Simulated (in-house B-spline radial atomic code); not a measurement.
Rn. Computed with a B-spline radial atomic code. Model: non-relativistic spherical atom: semilocal Troullier-Martins pseudo-atom, one channel per l, against all electrons, high spin, G0W0 and RPA with empty states to l = 8, local potential for every l without a channel, a model core (radius 0 = none) keeps its share of the functional.

The core holds an angular momentum without a channel of its own, so the local potential lets valence electrons into it.

Without relativity these are model numbers for so heavy an element.

What the tables leave out is listed at the end.

The pseudopotential gives back the lowest level of each angular momentum of its own functional in the configuration it was made in; a second state of the same l is only approximately right. Exact exchange, RPA and GW see the smooth pseudo-orbitals and miss the exchange with the core, for which the functional's share stands in. The column with an uncorrelated core keeps all orbitals and exact exchange, and so separates missing core correlation from pseudisation. Only the three outermost levels and the lowest empty one were computed. RPA here is direct RPA, with no exchange kernel, and its energies carry an (l + 1/2)⁻⁴ tail. A hybrid on a potential with a model core restores only its own semilocal share of the core's exchange.

Command:
```bash
python run_psgw.py task.json out
```
Settings (lengths in bohr, energies in hartree):
```
Z                      86
electrons              86
configuration          [Xe] 4f14 5d10 6s2 6p6
generated_in           [Xe] 4f14 5d10 6s2 6p6
functional             pbe,pbe
core_shells            12
radius_factor          0.9
core_correction        False
```

Time taken, with all properties: 52 s on 1 thread of Arm Neoverse N1, on a shared host.

Given: made with PBE; model core radius 0 bohr; local radius 0.998 bohr; mean-field start PBE.

Valence shells of the generating configuration: 5d, 6s, 6p.

Channel: s 1.687, p 1.906, d 0.838 (radii in bohr).

Computed: largest level miss in the spin-unpolarised generating configuration 0.001 eV; valence RPA correlation energy all-electron orbitals -1.0048 hartree; all-electron RPA polarisability, core included 31.361 bohr³; pseudo-atom RPA polarisability 31.319 bohr³.

| level | occupied | mean-field all-electron (eV) | mean-field pseudo minus all (eV) | G0W0 all-electron (eV) | G0W0 uncorrelated core minus all (eV) | G0W0 pseudo minus all (eV) | exchange self-energy all-electron (eV) | exchange self-energy pseudo (eV) |
| --- | --- | --- | --- | --- | --- | --- | --- | --- |
| 6p | 1 | -7.8301 | 0 | -11.677 | 0.051 | -0.425 | -17.571 | -16.529 |

(1) What is the valence RPA correlation energy pseudo?

Given: mean-field start PBE0.

Computed: valence RPA correlation energy pseudo -1.4002 hartree; all-electron RPA polarisability, core included 27.521 bohr³; pseudo-atom RPA polarisability 26.64 bohr³.

```tsv
level	occupied	mean-field all-electron (eV)	mean-field pseudo minus all (eV)	G0W0 all-electron (eV)	G0W0 uncorrelated core minus all (eV)	G0W0 pseudo minus all (eV)	exchange self-energy all-electron (eV)	exchange self-energy pseudo (eV)
6p	1	-9.0281	-0.084	-11.891	0.054	-0.373	-17.576	-16.82
```

(2) What is the valence RPA correlation energy all-electron orbitals?

Given: mean-field start Hartree-Fock.

Computed: valence RPA correlation energy all-electron orbitals -0.82085 hartree; valence RPA correlation energy pseudo -1.2218 hartree; pseudo-atom RPA polarisability 19.048 bohr³.

```csv
level,occupied,mean-field all-electron (eV),mean-field pseudo minus all (eV),G0W0 all-electron (eV),G0W0 uncorrelated core minus all (eV),G0W0 pseudo minus all (eV),exchange self-energy all-electron (eV),exchange self-energy pseudo (eV)
6p,1,-11.647,-0.547,-12.317,0.056,0.041,-17.347,-17.506
6s,1,-23.783,-0.269,-22.239,0.098,-0.162,-23.339,-22.379
```

(3) What is the all-electron RPA polarisability, core included?

Results:

(1) -1.4751 hartree.

(2) -0.95032 hartree.

(3) 21.852 bohr³.

Among the listed levels the largest G0W0 shift of the pseudo-atom is -0.42 eV, for 6p on the PBE start, while leaving the core uncorrelated moves that level by +0.05 eV. So pseudisation and the lost core exchange, not the missing core correlation, make the error. Not in the tables (levels of low weight, unsolved or above zero; the highest and the empty levels are kept at any weight): on PBE the G0W0 levels 6s (pseudo minus all -0.07 eV, weights 0.10 and 0.08), 5d (pseudo minus all +3.29 eV, weights 0.56 and -0.09); on PBE0 the G0W0 levels 6s (pseudo minus all -0.28 eV, weights 0.23 and 0.23), 5d (pseudo minus all +3.91 eV, weights 0.60 and 0.70); on Hartree-Fock the G0W0 levels 5d (pseudo minus all +5.13 eV, weights 0.34 and 0.16).
